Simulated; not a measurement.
Correlation energies from several functionals, in hartree. Species: Au6+ [Xe] 4f14 5d5; Cr [Ar] 3d5 4s1. Calculated with a radial shooting solver on a logarithmic mesh with Libxc functionals: non-relativistic Kohn-Sham, exchange-only PBE, spin-polarised, spherical densities, point nucleus. Every spin shell is full or empty, so the densities are truly spherical. Functionals are evaluated on that one density, not self-consistently.

[
 {"functional": "PW92", "Au6+": "-7.8279", "Cr": "-1.9346"},
 {"functional": "VWN5", "Au6+": "-7.8606", "Cr": "-1.9443"},
 {"functional": "PZ", "Au6+": "-7.8282", "Cr": "-1.9246"},
 {"functional": "Chachiyo", "Au6+": "-7.7407", "Cr": "-1.8980"},
 {"functional": "PBE", "Au6+": "-4.5588", "Cr": "-0.98094"},
 {"functional": "PBEsol", "Au6+": "-5.1049", "Cr": "-1.1332"},
 {"functional": "LYP", "Au6+": "-4.0198", "Cr": "-1.0063"},
 {"functional": "PW91", "Au6+": "-4.9038", "Cr": "-1.0712"},
 {"functional": "AM05", "Au6+": "-7.3819", "Cr": "-1.7728"},
 {"functional": "TPSS", "Au6+": "-4.5560", "Cr": "-0.98098"},
 {"functional": "revTPSS", "Au6+": "-4.5897", "Cr": "-0.99982"},
 {"functional": "SCAN", "Au6+": "-4.5767", "Cr": "-0.99023"},
 {"functional": "B95", "Au6+": "-5.6999", "Cr": "-1.1518"},
 {"functional": "Tao-Mo", "Au6+": "-4.4568", "Cr": "-0.92159"}
]

Of two timed runs behind this, the shorter needed 0.12 s of wall time and the longer 0.19 s, on one thread (processor not recorded).
